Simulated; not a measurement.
trans-[Co(H2O)2(CN)4]- (C₄H₄CoN₄O₂⁻), relaxed as a singlet with RKS PBE-D4/def2-SVP, starting from the GFN2-xTB geometry. Force threshold 0.03 eV/Å.

The restricted singlet is unstable towards broken spin symmetry in Hartree–Fock (as tested in another run); at PBE-D4/def2-SVP this wasn't settled.

Start:

Cartesian coordinates in Å:
```
Co 0.0002 0.0034 -0.0012
O -1.4044 -0.0877 -1.7098
H -1.7895 0.8006 -1.6896
H -2.0780 -0.6993 -1.3789
O 1.4048 0.0926 1.7075
H 2.0924 0.6793 1.3612
H 1.7683 -0.8044 1.7075
C 0.8253 -1.6415 -0.3702
N 1.4608 -2.6055 -0.3952
C -0.8272 1.6471 0.3672
N -1.4653 2.6097 0.3913
C -1.3535 -0.8942 0.9395
N -2.2979 -1.4455 1.3112
C 1.3561 0.9002 -0.9393
N 2.3079 1.4452 -1.3013
```

**Question.** Estimate the energy that the relaxation releases and the steps that it takes.

**Answer.** 0.64 eV, in 6 steps; 30 s on 4 threads of AMD EPYC 7R43 on a shared host. No frequencies were taken in this run, so the end may be a saddle point.

**Question.** Does the start keep its bonding and symmetry?

**Answer.** By distances, no bond broke or formed. The bond that changes most is Co1–O2, from 2.21 to 2.00 Å (atoms count from 1). Point group C2h at the start, C2h at the end, both within 0.05 Å.

**Question.** Predict the relaxed structure.

**Answer.** 
| atom | x (Å) | y (Å) | z (Å) |
| --- | --- | --- | --- |
| Co1 | 0.0000 | 0.0003 | -0.0003 |
| O2 | -1.2242 | -0.1008 | -1.5839 |
| H3 | -1.5985 | 0.8084 | -1.4820 |
| H4 | -1.9039 | -0.6736 | -1.1515 |
| O5 | 1.2269 | 0.0999 | 1.5819 |
| H6 | 1.9071 | 0.6705 | 1.1472 |
| H7 | 1.5985 | -0.8104 | 1.4790 |
| C8 | 0.8511 | -1.6710 | -0.3534 |
| N9 | 1.4884 | -2.6656 | -0.3732 |
| C10 | -0.8532 | 1.6708 | 0.3530 |
| N11 | -1.4933 | 2.6635 | 0.3735 |
| C12 | -1.3889 | -0.9160 | 0.9349 |
| N13 | -2.3517 | -1.4877 | 1.3112 |
| C14 | 1.3891 | 0.9187 | -0.9331 |
| N15 | 2.3528 | 1.4929 | -1.3033 |
Bond lengths: 4 × C–Co 1.91 Å; 4 × C–N 1.18 Å; 2 × Co–O 2.00 Å; 4 × H–O 0.99 Å.
